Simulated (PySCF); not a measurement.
System: sum formula ReOCl$_{3}$, charge 0, multiplicity 3. The spin state was set by rule; other spins were not relaxed. 
Structure (B3LYP-D3(BJ)/def2-TZVP (unnamed code) minimum search):
SMILES: [O]=[Re]([Cl])([Cl])[Cl]
```xyz
5

Re     0.2163    -0.0915    -0.1056
O      1.6285    -0.6892    -0.7955
Cl     0.5039     0.9287     1.8914
Cl    -0.8599     1.4544    -1.3561
Cl    -1.3644    -1.6550     0.3051
```
Charge 0, spin multiplicity 3.

Dispersion corrections to the total energy (kcal/mol) from the dftd3 and dftd4 libraries through PySCF: D3(BJ) without and D4 with the three-body term, each with the damping fitted for the functional named.

| functional | D3(BJ) | D4 |
|---|---|---|
| PW6B95 | (withheld) | -3.86 |
| revPBE | -10.16 | -11.42 |
| PBE0 | -4.57 | -4.59 |
| BHLYP | -9.15 | -8.43 |
| HF | -36.76 | (withheld) |
| B2PLYP | -5.43 | -3.69 |
| CAM-B3LYP | (withheld) | -4.86 |

### Question
Complete the blanks.

### Answer

- PW6B95, D3(BJ): -3.94
- HF, D4: -14.89
- CAM-B3LYP, D3(BJ): -5.03
